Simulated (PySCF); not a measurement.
# Electronic structure of Rn²⁺ (radon, charge +2) at the BP86 level

Configuration: [Xe] 4f14 5d10 6s2 6p3 7s1, high-spin 5S determinant (an excited configuration). Computed with PySCF 2.14 in aug-cc-pwCVDZ-PP with ECP60MDF (6s5p4d1f, 48 functions), with scalar relativity through the core potential.

| Property | Result |
| --- | --- |
| Total energy | -287.2267 hartree |
| One-electron energy | -477.7340 hartree |
| Hartree (Coulomb) energy | 210.5717 hartree |
| Exchange-correlation energy | -20.0645 hartree |
| ⟨S²⟩ | 6.0007 |
| ⟨L²⟩ | 0.000 |
| Sum of ⟨r⟩ | 32.03 bohr |
| Sum of ⟨r²⟩ | 61.88 bohr² |

| shell | electrons | mean orbital energy (hartree) | rms radius, mean of both spins (bohr) |
| --- | --- | --- | --- |
| 5s α | 1 | -8.19931 | 0.824 |
| 5s β | 1 | -8.18429 | 0.824 |
| 5p α | 3 | -5.61852 | 0.930 |
| 5p β | 3 | -5.60557 | 0.930 |
| 5d α | 5 | -2.58108 | 1.15 |
| 5d β | 5 | -2.55986 | 1.15 |
| 6s α | 1 | -1.65119 | 1.88 |
| 6s β | 1 | -1.56968 | 1.88 |
| 6p α | 3 | -1.06969 | 2.32 |
| 7s α | 1 | -0.51022 | 4.35 |

Energies and moments cover only the electrons outside the core potential. Spin-orbit coupling, which splits the p, d and f shells strongly at this Z, is absent. Spin-orbit coupling is strong in this species (close to jj coupling), so the high-spin LS determinant is a model state, not a physical level. The outer electron is Rydberg-like, and this basis confines it to a smaller radius and binds it less than a complete one would.
